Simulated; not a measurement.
Problem. Isoelectronic series with 1 electrons, all held in the configuration 1s1, which need not be the ground one along the series. All-electron calculation, scalar-relativistic Kohn-Sham, PBE, spin-polarised, spherical densities, finite nucleus; open shells are filled with parallel spins first (spin-orbit coupling, left out, can overturn this in heavy ions); Fermi nuclear charge, rms radius of each element as measured or else 0.836 A^(1/3) + 0.57 fm. Program: a radial shooting solver on a logarithmic mesh with Libxc functionals. Total energies (hartree) and orbital eigenvalues (hartree):

| ion | E (hartree) | 1s up |
|---|---|---|
| H | -0.50000 | -0.27909 |
| F8+ | -40.49197 | -38.44042 |
| Cl16+ | -144.95746 | -141.0585 |
| As32+ | -552.43151 | -544.7301 |
| Nb40+ | -859.95108 | -850.2602 |
| In48+ | -1241.22517 | -1229.458 |
| La56+ | -1701.1664 | -1687.211 |
| Tb64+ | -2246.2762 | -2229.986 |
| Ta72+ | -2885.1395 | -2866.324 |
| Tl80+ | -3629.3479 | -3607.759 |
| Ac88+ | -4494.4891 | -4469.795 |
| Bk96+ | -5502.4552 | -5474.203 |
| Db104+ | -6684.3628 | -6651.910 |

Estimate the row of Mn24+.

Solution. E (hartree) -314.99246; 1s up -309.2156.

Time and hardware: 14 timed runs behind this took 0.04 to 5.2 s of wall time each (median 0.05 s), on one thread of Arm Neoverse N1. The hosts were shared, so the times are rough.
